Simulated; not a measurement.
Reactions of H8N2SSi2 (`N[SiH2]S[SiH2]N`).

Computed with an electronic-structure code on PBE0-D4/def2-TZVP structures; ΔE is electronic, products minus reactants. CCSD(T)/CBS adds triple-zeta CCSD(T) − MP2 to the extrapolated MP2 energy (def2 sets, frozen cores). This one scheme is used for every species. For Ge outer-core shells are correlated without core-valence functions, which leaves a few kJ/mol of doubt a bond. Scalar relativity is left out up to krypton. Each species was taken in one conformer, which may not be the lowest.

Order these by ΔE at CCSD(T)/CBS, lowest first. (Estimate.)
A. `N[SiH2]S[SiH2]N` + `[NH2][GeH2][NH2]` → `N[SiH2][NH][GeH2][NH2]` + `N[SiH2]S`
B. `N[SiH2]S[SiH2]N` + `C=C` → `C=C[SiH2]N` + `N[SiH2]S`
C. `N[SiH2]S[SiH2]N` + `[OH][GeH3]` → `N[SiH2][O][GeH3]` + `N[SiH2]S`
D. `N[SiH2]S[SiH2]N` + `F[SiH3]` → `N[SiH2][SiH2]F` + `N[SiH2]S`
E. `N[SiH2]S[SiH2]N` + H–F → `N[SiH2]F` + `N[SiH2]S`
F. `N[SiH2]S[SiH2]N` + `NCN` → `NCN[SiH2]N` + `N[SiH2]S`
G. `N[SiH2]S[SiH2]N` + `O=CO` → `N[SiH2]OC=O` + `N[SiH2]S`
H. `N[SiH2]S[SiH2]N` + PH₃ → `N[SiH2]P` + `N[SiH2]S`

E (-17.4 kcal/mol), C (-10.1 kcal/mol), G (-4.6 kcal/mol), A (+1.1 kcal/mol), F (+4.4 kcal/mol), H (+15.6 kcal/mol), B (+18.8 kcal/mol), D (+23.1 kcal/mol).

Largest T1 diagnostic: 0.016, for `O=CO`.

Wall-clock times of runs on species here: PBE0-D4/def2-TZVP vibrational analysis (13 runs), 1.2 s to 5.3 min each. They ran on 2 to 4 threads of various AMD EPYC, Arm Neoverse and Intel Xeon processors (where recorded). Some shared hosts; development build.
